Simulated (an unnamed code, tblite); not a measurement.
Removing and adding an electron: (Me2Ga-mu-TeMe)2 (C6H18Ga2Te2). The state is a singlet with charge 0. Geometry: PBE0-D4/def2-SVP. The unnamed code, gas phase; energy differences of separate SCF runs; the oxidised species was run as a doublet alone; the reduced species was run as a doublet alone.

```xyz
28

Ga   -1.062    0.849    1.288
C    -2.920    0.990    0.625
C    -0.372    1.459    3.036
Te   -0.254   -1.747    1.071
C    -1.412   -2.289   -0.678
Ga    1.800   -0.477   -0.200
C     2.068   -1.321   -1.967
C     3.165   -0.178    1.197
Te    0.588    1.931   -0.589
C    -0.587    1.309   -2.296
H    -3.249    2.040    0.670
H    -3.027    0.649   -0.416
H    -3.597    0.390    1.253
H    -0.908    0.954    3.855
H     0.703    1.248    3.151
H    -0.520    2.545    3.148
H    -1.808   -3.299   -0.515
H    -2.239   -1.580   -0.799
H    -0.762   -2.282   -1.560
H     2.870   -0.796   -2.510
H     2.368   -2.375   -1.847
H     1.164   -1.292   -2.594
H     2.745    0.319    2.085
H     3.601   -1.137    1.518
H     3.978    0.454    0.806
H    -1.422    2.009   -2.415
H     0.056    1.332   -3.184
H    -0.967    0.294   -2.133
```

In the def2 sets Te takes a core potential; there is no spin–orbit coupling. The xTB rows come from tblite. HOMO above LUMO, or a gap near zero within one spin, warns that the state may not be the lowest or that an electron is smeared out.

```json
{"level": "GFN1-xTB", "−HOMO (eV)": "10.28", "vertical IE (eV)": "12.54", "−LUMO (eV)": "6.48", "vertical EA (eV)": "4.36", "HOMO–LUMO gap (eV)": "3.80", "IE − EA (eV)": "8.18", "remarks": "–"}
{"level": "GFN2-xTB", "−HOMO (eV)": "9.98", "vertical IE (eV)": "12.14", "−LUMO (eV)": "6.01", "vertical EA (eV)": "3.91", "HOMO–LUMO gap (eV)": "3.97", "IE − EA (eV)": "8.23", "remarks": "–"}
{"level": "PBE-D4/def2-SVP", "−HOMO (eV)": "5.35", "vertical IE (eV)": "7.48", "−LUMO (eV)": "1.33", "vertical EA (eV)": "-0.54", "HOMO–LUMO gap (eV)": "4.03", "IE − EA (eV)": "8.02", "remarks": "HOMO above zero (-1 doublet), gap within one spin near zero (+1 doublet)"}
{"level": "PBE0-D4/def2-SVP", "−HOMO (eV)": "6.41", "vertical IE (eV)": "7.89", "−LUMO (eV)": "0.57", "vertical EA (eV)": "-0.71", "HOMO–LUMO gap (eV)": "5.84", "IE − EA (eV)": "8.60", "remarks": "HOMO above zero (-1 doublet)"}
```

   A HOMO above zero means that the electron is unbound at that level or that self-interaction error raises the level; the energy of removing that electron tells which. Raw xTB energy differences between charge states are shifted by several eV; the methods need an empirical correction for them. Sets without diffuse functions give affinities that are too small. A negative affinity means that the extra electron isn't bound; its size then hangs on the basis.

Wall time of the runs with 28 atoms in the input: PBE-D4/def2-SVP single point in the unnamed code (3 runs), 7.5 to 18 s each on 4 threads; PBE0-D4/def2-SVP single point in the unnamed code (3 runs), 15 to 88 s each on 4 threads. They ran on Arm Neoverse V2. Each time covers all that its run computed. The hosts were shared with other jobs. The unnamed code was a development build.
